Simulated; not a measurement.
Species: Cf3.7+. Configuration: [Xe] 4f14 5d10 5f9 6s(up 1, down 0.3) 6p6 (fractional occupations, a model configuration). All-electron calculation, scalar-relativistic Kohn-Sham, r2SCAN, spin-polarised, spherical densities, finite nucleus; open shells are filled with parallel spins first (spin-orbit coupling, left out, can overturn this in heavy ions); meta-GGA in the generalised Kohn-Sham scheme; Fermi nuclear charge, rms radius 5.84 fm (estimated from 0.836 A^(1/3) + 0.57 fm). Program: a radial shooting solver on a logarithmic mesh with Libxc functionals.

X-ray form factor f0, the Fourier transform of the density (f0(0) = 94.3):

| sin(theta)/lambda (1/angstrom) | f0 (electrons) |
|---|---|
| 0.05 | 93.458 |
| 0.1 | 91.065 |
| 0.15 | 87.478 |
| 0.2 | 83.161 |
| 0.25 | 78.559 |
| 0.3 | 74.017 |
| 0.4 | 65.830 |
| 0.5 | 59.090 |
| 0.6 | 53.529 |
| 0.8 | 44.789 |
| 1 | 38.246 |
| 1.25 | 32.018 |
| 1.5 | 27.009 |
| 2 | 19.532 |

Timing: the run behind this took 0.34 s of wall time on one thread (processor not recorded).
